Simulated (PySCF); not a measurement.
**Excitation energies in several basis sets**

C₂H₇FOSi₂.
Geometry (PBE0-D3(BJ)/def2-SVP, Å), atoms numbered from 1 in this order:
```
atom  x, y, z in Å
F1    -3.1862    1.5075    0.5392
C2    -2.0419    0.9075    0.2361
C3    -1.9124   -0.4148    0.1490
Si4   -0.2876   -1.1940   -0.2861
O5     0.8282    0.0266   -0.4535
Si6    2.3510    0.5469   -0.0523
H7    -1.2306    1.6243    0.0693
H8    -2.8032   -1.0262    0.3359
H9    -0.3874   -1.9498   -1.5695
H10    0.1479   -2.1460    0.7826
H11    3.3191   -0.5910   -0.0769
H12    2.7687    1.5798   -1.0413
H13    2.3435    1.1465    1.3160
```

TDDFT with PBE0 (PySCF), vertical singlets, core orbitals frozen in the response, spherical d and f functions. Geometry: PBE0-D3(BJ)/def2-SVP, one conformer, isolated molecule.

Question: Compare 6-31G*, def2-SVP, 6-31+G*, def2-SVPD, aug-cc-pVDZ and def2-TZVP for this molecule.

Answer: 

```
      basis  functions  diffuse  S1 (eV)  S2 (eV)  S3 (eV)  S4 (eV)  S5 (eV)  LUMO (eV)  α (au)
     6-31G*        106       no     6.55     7.23     7.41     7.47     7.55       0.18    64.4
   def2-SVP        127       no     6.79     7.29     7.41     7.44     7.65      -0.10    69.1
    6-31+G*        130      yes     6.28     6.98     7.01     7.09     7.21      -0.42    73.7
  def2-SVPD        190      yes     6.46     7.06     7.07     7.26     7.30      -0.38    80.9
aug-cc-pVDZ        209      yes     6.26     6.86     6.89     6.96     7.11      -0.46    82.6
  def2-TZVP        240       no     6.44     7.08     7.09     7.29     7.32      -0.30    77.1
```

States are compared by their number. Against the largest diffuse basis here (aug-cc-pVDZ, itself not a converged limit), sets without diffuse functions differ by up to 0.53 eV in S1 and 0.54 eV in S5; the smaller diffuse sets differ by up to 0.20 and 0.19 eV. State by state, the largest deviation of a set without diffuse functions is S1 0.53, S2 0.43, S3 0.53, S4 0.51, S5 0.54 eV. The same number needn't mean the same state in each row. Against aug-cc-pVDZ the polarisability deviates by -22% in 6-31G*, -16% in def2-SVP, -11% in 6-31+G*, -2% in def2-SVPD, -7% in def2-TZVP. A single + in a Pople set puts diffuse functions on heavy atoms only.

Wall times with 13 atoms in the input: TDDFT PBE0/6-31G*, 11 s; TDDFT PBE0/6-31+G*, 15 s; TDDFT PBE0/def2-SVP, 18 s; TDDFT PBE0/aug-cc-pVDZ, 36 s; TDDFT PBE0/def2-TZVP, 42 s; TDDFT PBE0/def2-SVPD, 1.9 min. They ran on one thread of Arm Neoverse V1. The times give a sense of scale, and aren't a controlled comparison. The hosts were shared with other jobs.
